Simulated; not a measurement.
Basis-set extrapolation for `C[C@@H]1CCC[C@@H](C)C1` (PBE0-D4/def2-TZVP geometry, frozen core). Multiplicity 1, RHF reference.

```csv
,def2-TZVPP,def2-QZVPP
HF,-312.386877,-312.401203
MP2 correlation,-1.396469,-1.481908
CCSD(T) correlation,-1.536213,not run
```

Energies in hartree. Use E(X) = E(∞) + A·exp(−7.88·√X) for Hartree–Fock and E(X) = E(∞) + B·X^(−2.97) for correlation, with X = 3 and 4, and add CCSD(T) minus MP2 of the smaller set to the MP2 limit.

Q: What is the CCSD(T) energy at the basis-set limit?

A: HF limit: -312.401203 + (-0.014326) × 0.13774 = -312.40318. MP2 limit: -1.481908 + (-0.085439) × 0.74074 = -1.54520. Higher-order term: -1.536213 − (-1.396469) = -0.13974. Total: -314.08812 hartree, 433.3 kJ/mol below CCSD(T)/def2-TZVPP.

Wall-clock time of a run on this molecule: PBE0-D4/def2-TZVP relaxation, 35 s. It ran on one NVIDIA H100 GPU, with 4 threads of AMD EPYC 7R13. Shared host and GPU; development build.
